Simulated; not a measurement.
Reactions of CH₆BNOSi, SMILES `B[SiH2]C(=N)O`.

Isolated molecules relaxed with PBE0-D4/def2-TZVP; ΔE leaves out vibrations. CBS: MP2 limit from def2 TZ/QZ plus the TZ coupled-cluster correction, frozen cores. This one scheme is used for every species, atoms too. Functionals use def2-TZVPP. B3LYP here is the variant with VWN-RPA as its local correlation; programs differ in this. No spin–orbit coupling; open shells (•) take unrestricted orbitals. Spin–orbit coupling would lower the free atoms: a little for B, C, O, Si. Bonds to Ga are less sure, by a few kJ/mol each and by 10 to 20 or more in all where they break to atoms, as the def2 sets lack core-valence functions. Scalar relativity is left out up to krypton. One conformer a species, not always the lowest. Close contacts that the SMILES don't draw, and that count in the energies: O···B 1.66 Å in `BC(O)O`; B···O 1.72 Å in `BOC(B)O`.

```json
{"reaction": "`B[SiH2]C(=N)O` + SiH₄ → `N=C(O)[SiH2][SiH3]` + BH₃", "HF/CBS(def2) (eV)": "-0.31", "B3LYP-D4 (eV)": "-0.35", "PBE-D4 (eV)": "-0.37", "CCSD/CBS(def2) (eV)": "-0.34", "CCSD(T)/CBS(def2) (eV)": "-0.35"}
{"reaction": "`B[SiH2]C(=N)O` + `OC(O)O` → `BOC(O)O` + `N=C(O)[SiH3]`", "HF/CBS(def2) (eV)": "-1.89", "B3LYP-D4 (eV)": "-1.86", "PBE-D4 (eV)": "-1.76", "CCSD/CBS(def2) (eV)": "-1.80", "CCSD(T)/CBS(def2) (eV)": "-1.81"}
{"reaction": "`B[SiH2]C(=N)O` + HCl → `B[SiH2]Cl` + `N=CO`", "HF/CBS(def2) (eV)": "-1.44", "B3LYP-D4 (eV)": "-1.23", "PBE-D4 (eV)": "-1.18", "CCSD/CBS(def2) (eV)": "-1.27", "CCSD(T)/CBS(def2) (eV)": "-1.23"}
{"reaction": "`B[SiH2]C(=N)O` + `[OH][Ga]([Cl])[O][SiH3]` → `B[O][Ga]([Cl])[O][SiH3]` + `N=C(O)[SiH3]`", "HF/CBS(def2) (eV)": "-1.89", "B3LYP-D4 (eV)": "-1.80", "PBE-D4 (eV)": "-1.67", "CCSD/CBS(def2) (eV)": "-1.75", "CCSD(T)/CBS(def2) (eV)": "-1.75"}
{"reaction": "`B[SiH2]C(=N)O` + H–F → `B[SiH2]F` + `N=CO`", "HF/CBS(def2) (eV)": "-1.92", "B3LYP-D4 (eV)": "-1.59", "PBE-D4 (eV)": "-1.45", "CCSD/CBS(def2) (eV)": "-1.60", "CCSD(T)/CBS(def2) (eV)": "-1.54"}
{"reaction": "`B[SiH2]C(=N)O` → B• + C• + 6 H• + N• + O• + Si•", "HF/CBS(def2) (eV)": "28.31", "B3LYP-D4 (eV)": "40.33", "PBE-D4 (eV)": "41.15", "CCSD/CBS(def2) (eV)": "39.36", "CCSD(T)/CBS(def2) (eV)": "40.04"}
{"reaction": "`B[SiH2]C(=N)O` + `C=N` → `B[SiH2]N=C` + `N=CO`", "HF/CBS(def2) (eV)": "-0.76", "B3LYP-D4 (eV)": "-0.63", "PBE-D4 (eV)": "-0.56", "CCSD/CBS(def2) (eV)": "-0.62", "CCSD(T)/CBS(def2) (eV)": "-0.60"}
{"reaction": "`B[SiH2]C(=N)O` + H₂ → `N=C(O)[SiH3]` + BH₃", "HF/CBS(def2) (eV)": "-0.82", "B3LYP-D4 (eV)": "-0.52", "PBE-D4 (eV)": "-0.38", "CCSD/CBS(def2) (eV)": "-0.57", "CCSD(T)/CBS(def2) (eV)": "-0.52"}
{"reaction": "`B[SiH2]C(=N)O` + `BC(O)O` → `BOC(B)O` + `N=C(O)[SiH3]`", "HF/CBS(def2) (eV)": "-1.82", "B3LYP-D4 (eV)": "-1.69", "PBE-D4 (eV)": "-1.52", "CCSD/CBS(def2) (eV)": "-1.65", "CCSD(T)/CBS(def2) (eV)": "-1.64"}
{"reaction": "`B[SiH2]C(=N)O` + H₂ → `B[SiH2]C=N` + H₂O", "HF/CBS(def2) (eV)": "-0.48", "B3LYP-D4 (eV)": "-0.29", "PBE-D4 (eV)": "-0.24", "CCSD/CBS(def2) (eV)": "-0.46", "CCSD(T)/CBS(def2) (eV)": "-0.41"}
```

Largest T1 diagnostic: 0.015, for `N=C(O)[SiH2][SiH3]`.

Wall-clock times of runs on species here (2 to 12 atoms): PBE-D4/def2-TZVPP single point (21 runs), 0.1 to 4.3 s each on 2 to 4 threads, plus one NVIDIA H100 GPU for one of the runs; PBE0-D4/def2-TZVPP single point (21 runs), 0.05 to 6.5 s each on 2 to 4 threads, plus one NVIDIA H100 GPU for one of the runs; B3LYP-D4/def2-TZVPP single point (21 runs), 0.1 to 9 s each on 2 to 4 threads, plus one NVIDIA H100 GPU for one of the runs; PBE0-D4/def2-TZVP relaxation (21 runs), 0.15 to 94 s each on 2 to 4 threads, plus one NVIDIA H100 GPU for 2 of the runs; CCSD(T)/def2-TZVPP single point (21 runs), 0.1 s to 3.3 min each on 2 to 4 threads, plus one NVIDIA H100 GPU for 2 of the runs; PBE0-D4/def2-TZVP vibrational analysis (17 runs), 0.15 s to 2 min each on 2 to 4 threads, plus one NVIDIA H100 GPU for one of the runs. They ran on various AMD EPYC, Arm Neoverse and Intel Xeon processors (where recorded). Some hosts and some GPUs were shared, and the program was a development build.
